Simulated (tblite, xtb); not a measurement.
C2H5S, doublet, at a GFN2-xTB geometry. Base run: GFN1-xTB run with xtb 6.7.1.

xtb was given this input:
```
$ xtb mol.xyz --gfn 1 --uhf 1 --json

# file mol.xyz
8

C      1.61539525     0.63943463    -0.03512315
C      0.21878868     0.89346518     0.00021965
S     -0.81137019    -0.79030408     0.02102048
H     -1.99136572    -0.17871072    -0.04841009
H     -0.12927624     1.36835515     0.91318129
H     -0.17336809     1.36397293    -0.89715921
H      2.16151512     0.45934979     0.87196639
H      2.10931445     0.43449933    -0.96648507
```

Programs used: tblite, xtb; a row that names a program was run with it.

Variants of this job, named by their change:

```tsv
change	ΔE vs base (kcal/mol)	dipole (D)	G_solv (kcal/mol)	SCF cycles
base	0.000	1.48	-	9
program = tblite; method = gfn1; option = (--efield, 0,0,0.1)	0.000	-	-	-
file = coord	0.000	1.48	-	9
program = tblite; method = gfn1; option = --spin-polarized	-5.42	-	-	-
alpb = dmso	-3.85	1.62	-3.97	9
alpb = dmf	-4.00	1.60	-4.08	9
acc = 1000	0.001	1.47	-	5
acc = 0.1	0.000	1.48	-	10
```

ALPB and GBSA are two models with their own fitted parameters for each solvent, which aren't always the measured dielectric constant.
